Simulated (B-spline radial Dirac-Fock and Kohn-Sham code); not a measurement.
## Compton profile of Lr⁸³⁺

System: lawrencium as Lr⁸³⁺ in the configuration [Ar] 3d2.

Model: the impulse approximation on configuration-average Dirac-Fock orbitals. Program: a B-spline atomic structure program. pz is in atomic units of momentum; subshell profiles are per electron, for a selection of subshells; open shells are spread over both j values by their weights.

```
 pz   J total   J 3s1/2   J 3p1/2   J 3d5/2
  0    0.4355    0.0458    0.0267    0.0201
  1    0.4345    0.0453    0.0267    0.0201
1.2    0.4340    0.0451    0.0267    0.0201
1.4    0.4335    0.0448    0.0267    0.0201
1.6    0.4328    0.0446    0.0267    0.0201
1.8    0.4321    0.0442    0.0267    0.0201
  2    0.4313    0.0439    0.0267    0.0201
2.5    0.4289    0.0429    0.0267    0.0201
  3    0.4260    0.0417    0.0266    0.0201
  4    0.4185    0.0387    0.0265    0.0201
  5    0.4089    0.0353    0.0263    0.0201
  7    0.3835    0.0276    0.0255    0.0200
 10    0.3332    0.0167    0.0228    0.0196
 15    0.2402   0.00624    0.0152    0.0173
 20    0.1675   0.00396   0.00780    0.0130
 30   0.09312   0.00331   0.00158   0.00505
 40   0.05738   0.00144   0.00106   0.00156
 60   0.02332  0.000168  0.000759  0.000149
100  0.006312  0.000108  0.000158  3.47e-06
```

J(0) = 0.4355. The 3p3/2 subshell gives the largest part, 28 %.

Mean momentum ⟨p⟩ by subshell (a.u.): 1s1/2 142, 2s1/2 50.5, 2p1/2 64.6, 2p3/2 47.7, 3s1/2 25.8, 3p1/2 30.4, 3p3/2 25.6, 3d3/2 30.4, 3d5/2 29.1.

Values without a named source are computed, but for edge energies of neutral atoms, which are taken from tables.
